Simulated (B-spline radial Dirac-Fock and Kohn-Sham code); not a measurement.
# Scattering functions of U

System: atomic uranium, 1s2 2s2 2p6 3s2 3p6 3d10 4s2 4p6 4d10 4f14 5s2 5p6 5d10 5f2 6s2 6p6 6d2 7s2 (an excited configuration).

These are calculated numbers from a radial atomic solver; the model is relativistic Hartree-Fock (Dirac-Fock) wave functions, averaged over the configuration. f₀ is the Fourier transform of the spherical electron density, S the Waller-Hartree incoherent function, and s = sin θ/λ.

| s (Å⁻¹) | f₀ | S |
| --- | --- | --- |
| 0 | 92.000 | 0.000 |
| 0.05 | 90.142 | 2.338 |
| 0.1 | 85.952 | 6.050 |
| 0.15 | 81.291 | 9.376 |
| 0.2 | 76.775 | 12.529 |
| 0.25 | 72.487 | 15.463 |
| 0.3 | 68.477 | 18.235 |
| 0.35 | 64.783 | 20.844 |
| 0.4 | 61.404 | 23.234 |
| 0.45 | 58.307 | 25.403 |
| 0.5 | 55.451 | 27.404 |
| 0.6 | 50.317 | 31.139 |
| 0.7 | 45.820 | 34.653 |
| 0.8 | 41.885 | 37.935 |
| 0.9 | 38.452 | 40.968 |
| 1 | 35.444 | 43.736 |
| 1.1 | 32.775 | 46.222 |
| 1.2 | 30.372 | 48.433 |
| 1.4 | 26.181 | 52.198 |
| 1.6 | 22.693 | 55.415 |
| 1.8 | 19.883 | 58.321 |
| 2 | 17.712 | 61.003 |
| 2.5 | 14.340 | 66.873 |
| 3 | 12.295 | 71.477 |
| 3.5 | 10.496 | 74.873 |
| 4 | 8.822 | 77.407 |
| 5 | 6.375 | 81.019 |
| 6 | 5.134 | 83.530 |

f₀ starts at the number of electrons, 92, and has fallen to half at s ≈ 0.70 Å⁻¹. The sum of ⟨r²⟩ over the electrons is 109.8 bohr². It fixes the forward electron scattering factor, f_e(0) = (a₀/3)Σ⟨r²⟩ = 19.367 Å.
